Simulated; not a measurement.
Species: Ge V. Configuration: [Ar] 3d10.

Method: Dirac Kohn-Sham, B86b exchange with PBE correlation, spin-unpolarised, spherical densities, finite nucleus; Fermi nuclear charge, rms radius 4.0742 fm; computed with a radial shooting solver on a logarithmic mesh with Libxc functionals.

Energy parts (hartree):
total: -2095.48560
kinetic: 2139.93882
electron-nucleus: -5005.76474
Hartree: 849.14693
exchange-correlation: -78.80661

Orbitals (lengths in bohr, moments of r in powers of bohr; <r^-3> diverges for s and p1/2):
orbital  occ.  eigenvalue (hartree)      <r>  <r^-3>     <r^2>
1s1/2       2             -404.6147  0.04699       -  0.002972
2s1/2       2             -52.21128   0.2097       -   0.05195
2p1/2       2             -46.64387   0.1812       -   0.04032
2p3/2       4             -45.47160   0.1848   959.3   0.04181
3s1/2       2              -7.99912   0.6235       -    0.4484
3p1/2       2              -6.16115   0.6384       -    0.4794
3p3/2       4              -6.00369   0.6489   129.9    0.4951
3d3/2       4              -2.88201   0.7142   14.77    0.6424
3d5/2       6              -2.86001   0.7187   14.36    0.6505
4s1/2       0              -1.92061    1.761       -     3.496
4p1/2       0              -1.51406    1.983       -     4.452
4p3/2       0              -1.49679    2.005   14.40     4.549

The highest occupied level is 3d5/2 at -77.825 eV. The electron density at the nucleus is 3.17e+04 e/bohr^3. The density falls to 0.001 e/bohr^3 at r = 2.35 bohr. For comparison, the ionisation energy in NIST's Atomic Spectra Database is 90.50 eV (measured). In exact Kohn-Sham theory the highest level is minus the ionisation energy, but local and semilocal functionals leave it too shallow, through self-interaction and a potential that decays too fast; potentials with the right tail come closer. Summed over all electrons, <r^2> = 10.67 bohr^2, which gives a Langevin (diamagnetic) susceptibility term of -8.45 x 10^-6 cm^3/mol.

Run time: the run behind this took 0.13 s (wall time) on one thread (processor not recorded).
